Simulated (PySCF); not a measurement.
Structure elucidation problem

Molecular formula: C8H16N2. Simulated spectra:

1H NMR (300 MHz, computed): δ 4.11 (br s, 1H), 3.18 (s, 3H), 2.57 (sept, 1H), 1.11 (d, 6H), 1.09 (m, 1H), 0.72 (m, 2H), 0.53 (m, 2H).

13C{1H} NMR (computed): δ 148.8 (C), 41.5 (CH3), 28.0 (CH), 21.7 (CH3, 2C), 12.1 (CH), 11.3 (CH2, 2C).

Theoretical values (PySCF 2.14): GFN2-xTB structure, shieldings: GIAO PBE0/pcSseg-1. One computed conformer, no relativistic terms, averaged over atoms made equivalent by symmetry, fast rotation or ring inversion, isolated molecule.

Chemical shifts δ = σref − σ; 1H (31.72 ppm), 13C (186.93 ppm) vs TMS, all at this level.

Question: Which of these isomers gave the spectra?
A. CC(C)=N/N=C(/C)C(C)C
B. CC/C=N/N=C(CC)CC
C. C[C@@H]1CCCN(C2CC2)N1
D. CN/N=C(\C(C)C)C1CC1

Answer: D. 

1. The formula gives 2 degrees of unsaturation (1 ring in the answer).
2. 6 carbon signals for 8 carbons: some carbons are equivalent by symmetry or fast rotation.
3. Carbon types of the structure: 1 × C, 2 × CH, 2 × CH2, 3 × CH3, leaving 1 H on heteroatoms.
4. δC 148.8: C=N carbon.
5. δC 41.5: methyl carbon bonded to N; deshielded by the electronegative neighbour.
6. δC 28.0: sp3 CH; saturated and bonded to C and H only.
7. δC 21.7: methyl carbon; a saturated carbon with 1 carbon neighbour and no heteroatom attached.
8. δH 3.18: hydrogen on a methyl carbon bonded to N; its carbon carries N, which withdraws density.

The others: CC/C=N/N=C(CC)CC would give 8 carbon signals, not 6; C[C@@H]1CCCN(C2CC2)N1 would give 8 carbon signals, not 6; CC(C)=N/N=C(/C)C(C)C would give 7 carbon signals, not 6.

The OH or NH signal is concentration- and solvent-dependent in practice; the value given is the gas-phase one. Shifts are as computed. Against solution values, carbons near 30 ppm lie about +3 ppm off and those near 130 ppm about +5 ppm. Of 1211 compounds with measured shifts, 218 miss one by over three times the rms of a fit or turn the order of signals round; such compounds aren't used in these exercises. No couplings were computed; multiplicities are counted from neighbouring protons, with m where these are inequivalent, close in shift, in a saturated or five-membered ring or joined by F or P, and br s for small geminal =CH2 splittings.

Time and hardware: 4 timed runs behind this (PBE0/pcSseg-1 NMR shielding; inputs of 26 atoms) took 59 s to 3.4 min of wall time each, on one thread of Arm Neoverse V2 (where recorded). Some hosts were shared with other jobs, which can slow a run.
